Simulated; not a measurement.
A geometry relaxed with PBE0-D4/def2-SVP, charge 0, multiplicity 1:

```xyz
15

N      2.7958     0.2562     0.1698
C      2.0206    -0.4026    -0.6475
C      0.5977    -0.2311    -0.3456
C     -0.2482    -1.3524    -0.3962
C     -1.6018    -1.2338    -0.1022
C     -2.1509     0.0166     0.1901
C     -1.3331     1.1457     0.2016
C      0.0317     1.0232    -0.0472
H      2.4621     0.8033     0.9767
H      3.8032     0.2539     0.0393
H      0.1845    -2.3183    -0.6672
H     -2.2422    -2.1192    -0.1235
H     -3.2204     0.1124     0.3923
H     -1.7623     2.1295     0.4085
H      0.6633     1.9167    -0.0490
```

Write the SMILES and the bond lengths and angles.

`N[C]c1ccccc1`
Bond lengths (Å): N1–C2 1.305, N1–H9 1.030, N1–H10 1.016, C2–C3 1.465, C3–C4 1.406, C3–C8 1.408, C4–C5 1.390, C4–H11 1.093, C5–C6 1.397, C5–H12 1.093, C6–C7 1.394, C6–H13 1.093, C7–C8 1.393, C7–H14 1.093, C8–H15 1.094. Angles (°): C2–N1–H9 124.5, C2–N1–H10 120.5, H9–N1–H10 115.0, N1–C2–C3 112.9, C2–C3–C4 118.9, C2–C3–C8 122.6, C4–C3–C8 118.5, C3–C4–C5 120.7, C3–C4–H11 118.4, C5–C4–H11 120.9, C4–C5–C6 120.2, C4–C5–H12 119.8, C6–C5–H12 119.9, C5–C6–C7 119.8, C5–C6–H13 120.1, C7–C6–H13 120.1, C6–C7–C8 120.1, C6–C7–H14 120.0, C8–C7–H14 119.9, C3–C8–C7 120.7, C3–C8–H15 119.7, C7–C8–H15 119.6.
